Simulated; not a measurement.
A nudged elastic band was laid between two geometries of CH₆B₂O (10 atoms, charge 0, multiplicity 1).

Method: RKS B3LYP-D4/def2-SVP.

| Item | Value |
| --- | --- |
| movable images | 5 |
| climbing image | yes |
| spring | 5.0 eV/Å² |
| optimiser | quadratic models (default) |
| start path | through a guess of the saddle point |
| force threshold | 0.03 eV/Å |
| iteration limit | 37 |
| end points | relaxed |

Image 0:

```xyz
10
Properties=species:S:1:pos:R:3
C -0.239 1.400 -0.493
B -0.597 -0.106 -0.237
B 0.522 -1.333 0.083
O 1.022 -1.756 1.275
H 0.824 1.633 -0.657
H -0.544 1.916 0.444
H -0.849 1.870 -1.283
H -1.777 -0.397 -0.299
H 0.962 -1.951 -0.874
H 0.678 -1.278 2.041
```

Image 6:

```xyz
10
Properties=species:S:1:pos:R:3
C -0.277 1.459 -0.565
B -0.660 -0.035 -0.288
B 0.419 -1.220 0.253
O 0.703 -1.389 1.572
H 0.795 1.679 -0.679
H -0.604 1.970 0.369
H -0.849 1.939 -1.375
H -1.823 -0.344 -0.470
H 0.966 -1.954 -0.559
H 1.329 -2.105 1.742
```

Which bonds break or form, and what moves?

No bond is made or broken. The dihedral B2–B3–O4–H10 goes from 0 to 180°.

What energy profile does the band end with?

The run converged. The highest image is number 3 of 0 to 6, 0.61 eV above the first end and 0.65 eV above the last; the last end lies 0.05 eV below the first. A vibrational analysis at the climbing image gives one clearly imaginary mode, 853i cm⁻¹: a first-order saddle point.

| image | path coordinate (Å) | energy (eV) | dihedral B2–B3–O4–H10 (°) |
| --- | --- | --- | --- |
| 0 | 0.00 | 0.00 | 0 |
| 1 | 0.37 | 0.02 | 4 |
| 2 | 0.74 | 0.29 | 42 |
| 3 | 1.10 | 0.61 | 90 |
| 4 | 1.46 | 0.31 | 132 |
| 5 | 1.83 | 0.00 | 165 |
| 6 | 2.19 | -0.05 | 180 |

What is the geometry of the highest image?


```xyz
10
Properties=species:S:1:pos:R:3:forces:R:3
C -0.261 1.455 -0.570 0.00 0.00 0.00
B -0.594 -0.044 -0.248 0.00 0.00 0.00
B 0.539 -1.235 0.145 -0.01 0.00 -0.01
O 1.065 -1.436 1.400 0.01 0.00 0.01
H 0.789 1.683 -0.806 0.00 0.00 0.00
H -0.495 1.979 0.383 0.00 0.00 0.00
H -0.923 1.913 -1.323 0.00 0.00 0.00
H -1.773 -0.354 -0.273 0.00 0.00 0.00
H 0.970 -1.942 -0.764 0.00 0.00 0.00
H 0.682 -2.020 2.057 -0.01 0.00 0.00
```

What are the harmonic wavenumbers there?

853i, 94, 125, 217, 232, 546, 601, 652, 755, 903, 921, 1022, 1102, 1144, 1291, 1344, 1406, 1453, 2428, 2518, 2978, 3068, 3120, 3961 cm⁻¹.

The band took 18 iterations and about 10 core-minutes.

Run time: 11 min on 1 CPU thread of a shared host.
